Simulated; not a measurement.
Gas-phase electronic energies from the program, PBE0-D4/def2-TZVP geometries. CBS: MP2 limit from def2 TZ/QZ plus the TZ coupled-cluster correction, frozen cores. This one scheme is used for every species. DFT in def2-TZVPP. For Ga outer-core shells are correlated without core-valence functions, which leaves a few kJ/mol of doubt a bond. Scalar relativity is left out up to krypton. Each species was taken in one conformer, which may not be the lowest.

Reaction (cleavage of the Ga–B bond): `[BH2][Ga]([OH])[F]` + dimethylamine → `C[N](C)[Ga]([OH])[F]` + BH₃

```
  level  ΔE (kJ/mol)
PBE0-D4        -22.7
ωB97X-V        -29.2
```

(1) What does CCSD(T)/CBS give? (Best estimate.)

Largest T1 diagnostic among the species: 0.014.

Results:

(1) Computed: -34.0 kJ/mol. The listed levels differ from it by 11.3, 4.8 kJ/mol.

From PBE to PBE0 (25 % exact exchange), in def2-TZVPP and without D4, ΔE moves by −5.0 kJ/mol. In def2-TZVPP, CCSD(T) changes the Hartree–Fock value by −5.4 kJ/mol (the triples alone add −1.7 kJ/mol) and MP2 changes it by −14.1 kJ/mol. The D4 term adds −9.3 kJ/mol with B3LYP and −5.2 kJ/mol with PBE0; it sums over pairs of atoms, weighted by their polarisabilities, and B3LYP, whose exchange is more repulsive, gets the larger term.

B3LYP here is the variant with VWN-RPA as its local correlation; programs differ in this.

CCSD(T)/CBS has its own doubt, a few kJ/mol and more with outer-core shells, so smaller differences from it don't rank the levels.

Wall times of runs on species here (4 to 13 atoms): PBE0-D4/def2-TZVPP single point (4 runs), 0.45 to 2.9 s each on 2 threads, plus one NVIDIA H100 GPU for one of the runs; PBE0-D4/def2-TZVP vibrational analysis (3 runs), 3.5 to 99 s each on 2 threads. They ran on AMD EPYC 7R13 or Arm Neoverse V1 (where recorded). Some hosts and some GPUs were shared with other jobs. The program was a development build.
